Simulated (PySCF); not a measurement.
Isomers of C3H10FPSi2, mass 152.004 u with the commonest isotopes. The calculation used B3LYP/def2-SVPD in PySCF (dipole) on a GFN2-xTB geometry, gas phase. One conformer each, none proved a minimum here; rigid rotors.

Question: Order these by radius of gyration √(Σ m r²/M), smallest first.
A. `[CH2:1]=[CH:2][CH2:3][Si@@H:4]([F:5])[SiH2:6][PH2:7]` with C1–C2–C3–Si4 -95°, C2–C3–Si4–F5 -66°, C3–Si4–Si6–P7 52°, Si4–Si6–P7–H 68° and 161°
B. `[F:1][Si@@H:2]([SiH2:3][PH2:4])[CH:5]1[CH2:6][CH2:7]1` with F1–Si2–Si3–P4 0°, Si2–Si3–P4–H 44° and -49°, F1–Si2–C5–C6 171°
C. `[CH2:1]=[C:2]([CH3:3])[Si@H:4]([F:5])[SiH2:6][PH2:7]` with C1–C2–Si4–F5 -150°, C2–Si4–Si6–P7 -64°, Si4–Si6–P7–H 70° and 163°

Answer: A (2.210 Å), C (2.281 Å), B (2.418 Å).

Question: Order these by rotational constant B, smallest first.
A. `[CH2:1]=[C:2]([CH3:3])[Si@H:4]([F:5])[SiH2:6][PH2:7]` with C1–C2–Si4–F5 -150°, C2–Si4–Si6–P7 -64°, Si4–Si6–P7–H 70° and 163°
B. `[CH2:1]=[CH:2][CH2:3][Si@@H:4]([F:5])[SiH2:6][PH2:7]` with C1–C2–C3–Si4 -95°, C2–C3–Si4–F5 -66°, C3–Si4–Si6–P7 52°, Si4–Si6–P7–H 68° and 161°
C. `[F:1][Si@@H:2]([SiH2:3][PH2:4])[CH:5]1[CH2:6][CH2:7]1` with F1–Si2–Si3–P4 0°, Si2–Si3–P4–H 44° and -49°, F1–Si2–C5–C6 171°

Answer: C (672.9 MHz), A (882.0 MHz), B (1011 MHz).

Question: Order these by rotational constant A, largest first.
A. `[CH2:1]=[C:2]([CH3:3])[Si@H:4]([F:5])[SiH2:6][PH2:7]` with C1–C2–Si4–F5 -150°, C2–Si4–Si6–P7 -64°, Si4–Si6–P7–H 70° and 163°
B. `[F:1][Si@@H:2]([SiH2:3][PH2:4])[CH:5]1[CH2:6][CH2:7]1` with F1–Si2–Si3–P4 0°, Si2–Si3–P4–H 44° and -49°, F1–Si2–C5–C6 171°
C. `[CH2:1]=[CH:2][CH2:3][Si@@H:4]([F:5])[SiH2:6][PH2:7]` with C1–C2–C3–Si4 -95°, C2–C3–Si4–F5 -66°, C3–Si4–Si6–P7 52°, Si4–Si6–P7–H 68° and 161°

Answer: B (2879 MHz), A (1813 MHz), C (1653 MHz).

```
                SMILES  point group  Ia (u·Å²)  Ib (u·Å²)  Ic (u·Å²)      κ  μa (D)  μb (D)  μc (D)
C=C(C)[Si@H](F)[SiH2]P           C1     278.79     572.99     730.17  -0.66    0.21    1.44    0.68
F[Si@@H]([SiH2]P)C1CC1           C1     175.51     751.06     851.21  -0.93    1.51    1.20    0.02
 C=CC[Si@@H](F)[SiH2]P           C1     305.72     500.10     678.44  -0.41    0.86    0.30    0.91
```

Run times: 3 timed runs behind this (TDDFT B3LYP/def2-SVPD; inputs of 17 atoms) took 40 to 44 s of wall time each, on one thread of Arm Neoverse V2 or Intel Xeon Platinum 8488C. The hosts were shared with other jobs, which can slow a run.
